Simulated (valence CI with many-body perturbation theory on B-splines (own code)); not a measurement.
**Level structure of Hs CIV**

Computed by relativistic CI+MBPT: three valence electrons over a frozen Dirac-Fock core [He], radial functions for each j: 11 s, 11 p, 10 d, 8 f, 5 g, 2 h, with the one-electron correlation potential Σ1 (screened to all orders), the two-electron term Σ2, the three-electron term Σ3, Breit, model QED; selected single and double excitations, second order for the rest, scaled by the run's own slope (own B-spline code, finite nucleus).

No measured spectrum was set against this ion. As an estimate, large intervals hold to a few tenths of a per cent, small ones and those within an open d or f shell to about a per cent.

Levels 136 to 180 of 195, with energies above the lowest level, (2s^2 2p1/2) J=1/2. "Leading %" is the weight of the configuration and term that name the level; weights of strongly mixed levels are sums over their largest components and can fall short, so below about 35 % the name and the second component can differ from the true leading terms, or belong to a minority configuration. In the jj column 3d3/2^4 stands for four electrons in 3d with j = 3/2. Lifetimes count E1, E2, E3, M1 and M2 decay at the calculated energies, and are blank where another channel may lead or the interval is too uncertain; long ones can be off by a factor of two.

| No. | Configuration | Term | J | E (eV) | Leading % | Lifetime | Leading jj |
| --- | --- | --- | --- | --- | --- | --- | --- |
| 136 | 2s2p3d | ²P° | 3/2 | 41335 | 69 | 122 as | 2s 2p3/2 3d5/2 (100 %) |
| 137 | 2s²5p | ²P° | 1/2 | 41353 | 98 | 1.70 fs | 2s^2 5p1/2 (98 %) |
| 138 | 2p²3d | ⁴D | 7/2 | 41607 | 48 | 1.22 fs | 2p1/2 2p3/2 3d5/2 (100 %) |
| 139 | 2p²3d | ²G | 9/2 | 41617 | 66 | 1.34 fs | 2p1/2 2p3/2 3d5/2 (100 %) |
| 140 | 2p²3d | ²P | 3/2 | 41632 | 48 | 163 as | 2p1/2 2p3/2 3d5/2 (100 %) |
| 141 | 2p²3d | ²F | 5/2 | 41633 | 42 | 155 as | 2p1/2 2p3/2 3d5/2 (100 %) |
| 142 | 2s2p5s | ⁴P° | 1/2 | 41635 | 75 | 1.28 fs | 2s 2p1/2 5s (100 %) |
| 143 | 2p²3d | ⁴P | 5/2 | 41653 | 42 | 79.8 as | 2p1/2 2p3/2 3d5/2 (100 %) |
| 144 | 2p²3d | ²F | 7/2 | 41658 | 72 | 78.7 as | 2p1/2 2p3/2 3d5/2 (100 %) |
| 145 | 2s2p5p | ⁴D | 1/2 | 41658 | 63 | 1.00 fs | 2s 2p1/2 5p1/2 (99 %) |
| 146 | 2s2p5s | ⁴P° | 3/2 | 41673 | 56 | 1.25 fs | 2s 2p1/2 5s (100 %) |
| 147 | 2s2p5s | ²P° | 1/2 | 41680 | 86 | 1.31 fs | 2s 2p1/2 5s (100 %) |
| 148 | 2p²3d | ²D | 3/2 | 41681 | 56 | 116 as | 2p1/2 2p3/2 3d5/2 (96 %) |
| 149 | 2p²3d | ²P | 1/2 | 41686 | 53 | 113 as | 2p1/2 2p3/2 3d5/2 (98 %) |
| 150 | 2s2p5p | ⁴D | 3/2 | 41697 | 36 | 670 as | 2s 2p1/2 5p1/2 (96 %) |
| 151 | 2s2p5p | ⁴P | 1/2 | 41708 | 39 | 1.17 fs | 2s 2p1/2 5p1/2 (99 %) |
| 152 | 2s²5p | ²P° | 3/2 | 41925 | 98 | 5.13 fs | 2s^2 5p3/2 (98 %) |
| 153 | 2s²5d | ²D | 3/2 | 41941 | 98 | 461 as | 2s^2 5d3/2 (98 %) |
| 154 | 2s²5d | ²D | 5/2 | 42071 | 98 | 571 as | 2s^2 5d5/2 (98 %) |
| 155 | 2s²5f | ²F° | 5/2 | 42079 | 98 | 1.01 fs | 2s^2 5f5/2 (98 %) |
| 156 | 2s²5f | ²F° | 7/2 | 42139 | 98 | 1.09 fs | 2s^2 5f7/2 (98 %) |
| 157 | 2s²5g | ²G | 7/2 | 42140 | 98 | 1.89 fs | 2s^2 5g7/2 (98 %) |
| 158 | 2s²5g | ²G | 9/2 | 42175 | 98 | 1.95 fs | 2s^2 5g9/2 (98 %) |
| 159 | 2p²5s | ⁴P | 1/2 | 42196 | 43 | 1.33 fs | 2p1/2^2 5s (97 %) |
| 160 | 2p²5p | ²P° | 1/2 | 42218 | 47 | 587 as | 2p1/2^2 5p1/2 (97 %) |
| 161 | 2s2p5p | ⁴P | 3/2 | 42234 | 29 | 2.63 fs | 2s 2p1/2 5p3/2 (100 %) |
| 162 | 2s2p5d | ⁴F° | 3/2 | 42247 | 54 | 796 as | 2s 2p1/2 5d3/2 (100 %) |
| 163 | 2s2p5p | ²D | 5/2 | 42274 | 44 | 5.30 fs | 2s 2p1/2 5p3/2 (100 %) |
| 164 | 2s2p5p | ²D | 3/2 | 42275 | 38 | 1.83 fs | 2s 2p1/2 5p3/2 (100 %) |
| 165 | 2s2p5p | ²P | 1/2 | 42276 | 44 | 1.35 fs | 2s 2p1/2 5p3/2 (98 %) |
| 166 | 2s2p5d | ²F° | 5/2 | 42286 | 40 | 1.46 fs | 2s 2p1/2 5d3/2 (100 %) |
| 167 | 2s2p5d | ²D° | 3/2 | 42289 | 29 | 470 as | 2s 2p1/2 5d3/2 (100 %) |
| 168 | 2s2p5d | ⁴D° | 1/2 | 42291 | 50 | 411 as | 2s 2p1/2 5d3/2 (99 %) |
| 169 | 2s2p5d | ⁴D° | 5/2 | 42379 | 27 | 565 as | 2s 2p1/2 5d5/2 (100 %) |
| 170 | 2s2p5f | ⁴G | 5/2 | 42385 | 43 | 1.05 fs | 2s 2p1/2 5f5/2 (100 %) |
| 171 | 2s2p5d | ²F° | 7/2 | 42419 | 44 | 562 as | 2s 2p1/2 5d5/2 (100 %) |
| 172 | 2s2p5d | ²F° | 5/2 | 42420 | 33 | 565 as | 2s 2p1/2 5d5/2 (100 %) |
| 173 | 2s2p5d | ²P° | 3/2 | 42421 | 40 | 570 as | 2s 2p1/2 5d5/2 (100 %) |
| 174 | 2s2p5f | ²G | 7/2 | 42425 | 41 | 1.06 fs | 2s 2p1/2 5f5/2 (100 %) |
| 175 | 2s2p5f | ⁴G | 5/2 | 42426 | 31 | 1.04 fs | 2s 2p1/2 5f5/2 (100 %) |
| 176 | 2s2p5f | ⁴F | 3/2 | 42426 | 45 | 1.03 fs | 2s 2p1/2 5f5/2 (100 %) |
| 177 | 2s2p5f | ⁴F | 7/2 | 42445 | 25 | 1.11 fs | 2s 2p1/2 5f7/2 (100 %) |
| 178 | 2s2p5g | ⁴H° | 7/2 | 42446 | 41 | 1.89 fs | 2s 2p1/2 5g7/2 (100 %) |
| 179 | 2s2p5g | ⁴F° | 9/2 | 42480 | 26 | 1.95 fs | 2s 2p1/2 5g9/2 (100 %) |
| 180 | 2s2p5f | ²G | 9/2 | 42485 | 44 | 1.11 fs | 2s 2p1/2 5f7/2 (100 %) |

Time and hardware: the calculation behind this took 88 s on one thread of Arm Neoverse V1. The host was shared, so the time is rough.
